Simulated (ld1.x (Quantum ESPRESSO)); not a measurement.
caesium RRKJ: all-electron and pseudo phase curves

| Property | Result |
| --- | --- |
| Element | Cs (Z = 55) |
| Generator | ld1.x (Quantum ESPRESSO) 7.5 |
| Type | norm-conserving RRKJ (Kleinman–Bylander form) |
| Functional | PBE |
| Relativity | scalar-relativistic |
| Frozen core | [Kr] 4d10 |
| Valence charge | 9 |
| Reference configuration | 5s2 5p6 5d1 6s0 6p0 |
| Partial waves | 5s (bound): rc 2.34 bohr; 5p (bound): rc 2.75 bohr; 5d (bound): rc 3.95 bohr |
| Local potential | the d channel |
| Core correction | Bessel-smoothed model core inside 0.80 bohr |
| rho0 | 0.005 |

The phase is arctan(r·u′/u) with u = r·R(r), unwrapped; energies in Ry, scanned from -4 to 5 Ry. A pole is an energy at which the radial function vanishes at the test radius. The pseudo phase is shifted by a multiple of π to meet the all-electron one at the reference energy, and phase errors are pseudo minus all-electron; the curves can meet again beyond the range given. Levels narrower than the energy grid can be missing from the lists of poles. n/a: not evaluated, since a narrow level or a reset projector energy made the automatic matching unsafe.

```
channel  radius (bohr)  reference energy (Ry)  poles, all-electron      poles, pseudo  unbroken range about the reference energy with phases within 0.05 rad  phase error 1 Ry above the reference energy (rad)
      s           4.31                  -1.98    -1.96, 0.88, 4.43        -1.96, 1.22                                                                    n/a                                                n/a
      p           4.31                  -1.01          -0.96, 1.53  -0.96, 1.42, 4.50                                                              below 0.2                                             -0.011
      d           4.31                  -0.04           0.35, 2.79         0.35, 2.76                                                              below 4.0                                             +0.005
```

Note: ghost state, extra bound levels that the all-electron valence spectrum of the same l lacks: s at -20.3 eV. A true bound ghost makes a file unfit for plane-wave use.

Phases in the s channel:

| E (Ry) | all-electron | pseudo |
| --- | --- | --- |
| -4.00 | 1.448 | 1.448 |
| -3.76 | 1.444 | 1.444 |
| -3.52 | 1.439 | 1.439 |
| -3.28 | 1.433 | 1.433 |
| -3.04 | 1.427 | 1.427 |
| -2.80 | 1.419 | 1.419 |
| -2.56 | 1.409 | 1.409 |
| -2.32 | 1.396 | 1.396 |
| -2.08 | 1.362 | 1.361 |
| -1.84 | -1.739 | -1.742 |
| -1.60 | -1.771 | -1.784 |
| -1.36 | -1.797 | -4.918 |
| -1.12 | -1.831 | -4.958 |
| -0.88 | -1.882 | -5.003 |
| -0.64 | -1.971 | -5.074 |
| -0.40 | -2.168 | -5.209 |
| -0.16 | -2.826 | -5.555 |
| 0.08 | -4.052 | -6.596 |
| 0.32 | -4.465 | -7.390 |
| 0.56 | -4.612 | -7.641 |
| 0.80 | -4.692 | -7.752 |
| 1.04 | -4.748 | -7.818 |
| 1.28 | -4.797 | -7.865 |
| 1.52 | -4.849 | -7.904 |
| 1.76 | -4.918 | -7.941 |
| 2.00 | -5.036 | -7.983 |
| 2.24 | -5.327 | -8.038 |
| 2.48 | -6.391 | -8.123 |
| 2.72 | -7.330 | -8.297 |
| 2.96 | -7.583 | -8.826 |
| 3.20 | -7.686 | -10.079 |
| 3.44 | -7.744 | -10.590 |
| 3.68 | -7.782 | -10.756 |
| 3.92 | -7.810 | -10.836 |
| 4.16 | -7.832 | -10.884 |
| 4.40 | -7.852 | -10.917 |
| 4.64 | -7.870 | -10.942 |
| 4.88 | -7.888 | -10.961 |

The run behind this took 3.4 s of wall time on one thread (processor not recorded).
